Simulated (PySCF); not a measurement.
**Potential energy of AsAt along the bond**

Set-up: PySCF, scalar-relativistic core potentials, basis sets As cc-pVDZ-PP with ECP10, At cc-pVDZ-PP with ECP60. Energies in eV from As + At in their ground configurations at the same level. All curves are PBE0. state 1: ³Σ⁻ (triplet), unpaired electrons π ↑↑; state 2: Ms = 0 determinant of mixed spin (⟨S²⟩ near 1.0), unpaired electrons π ↑↓, a mixture of terms (⟨Lz²⟩ = 2.0), a second solution, started from another occupation; state 3: singlet, one real π or δ orbital doubly filled, a mixture of terms (⟨Lz²⟩ = 2.0), a second solution, started from another occupation; state 4: quintet, unpaired electrons σ ↑, π ↑↑↑, a second solution, started from another occupation.

```json
{"R (Å)": "2.245", "state 1": "-1.047", "state 2": "-0.758", "state 3": "0.0865", "state 4": "5.3023"}
{"R (Å)": "2.350", "state 1": "-1.673", "state 2": "-1.374", "state 3": "-0.5030", "state 4": "3.9000"}
{"R (Å)": "2.454", "state 1": "-2.002", "state 2": "-1.693", "state 3": "-0.7954", "state 4": "2.8585"}
{"R (Å)": "2.533", "state 1": "-2.113", "state 2": "-1.794", "state 3": "-0.8779", "state 4": "2.2564"}
{"R (Å)": "2.611", "state 1": "-2.138", "state 2": "-1.811", "state 3": "-0.8762", "state 4": "1.7754"}
{"R (Å)": "2.689", "state 1": "-2.101", "state 2": "-1.766", "state 3": "-0.8128", "state 4": "1.3911"}
{"R (Å)": "2.794", "state 1": "-1.984", "state 2": "-1.636", "state 3": "-0.6612", "state 4": "0.9969"}
{"R (Å)": "2.924", "state 1": "-1.770", "state 2": "-1.406", "state 3": "-0.4047", "state 4": "0.6475"}
{"R (Å)": "3.081", "state 1": "-1.465", "state 2": "-1.078", "state 3": "-0.0487", "state 4": "0.3741"}
{"R (Å)": "3.290", "state 1": "-1.060", "state 2": "-0.619", "state 3": "0.4420", "state 4": "0.1659"}
```

Question: Put a parabola through the three lowest points of the state 1 curve and estimate Re, k and ωe (reduced mass 55.22 u; 1 eV/Å² = 0.16022 mdyn/Å; ωe = 1302.8·√(k/μ) cm⁻¹).

Answer: Through R = 2.533, 2.611, 2.689 Å the second-order coefficient is 5.10 eV/Å², so Re ≈ 2.603 Å, k ≈ 1.63 mdyn/Å and ωe ≈ 224 cm⁻¹. A polynomial fit of higher order to the unrounded PBE0 energies gives Re = 2.600 Å, k = 1.69 mdyn/Å, ωe = 228 cm⁻¹; anharmonicity and rounding make the difference.

The higher-order fit for each curve: state 1: Re = 2.600 Å, ωe = 228 cm⁻¹, De = 2.14 eV; state 2: Re = 2.590 Å, ωe = 233 cm⁻¹, minimum 1.81 eV below the ground-state fragments; state 3: Re = 2.569 Å, ωe = 241 cm⁻¹, minimum 0.89 eV below the ground-state fragments. State 4 gave no clean fit.

⟨S²⟩ of the unrestricted solution departs from its pure value on part of the curve, where spin states mix. These are scalar-relativistic numbers at best; spin–orbit coupling would shift them, the dissociation energy most. The state was picked by a PBE0 search and need not be the measured ground state.
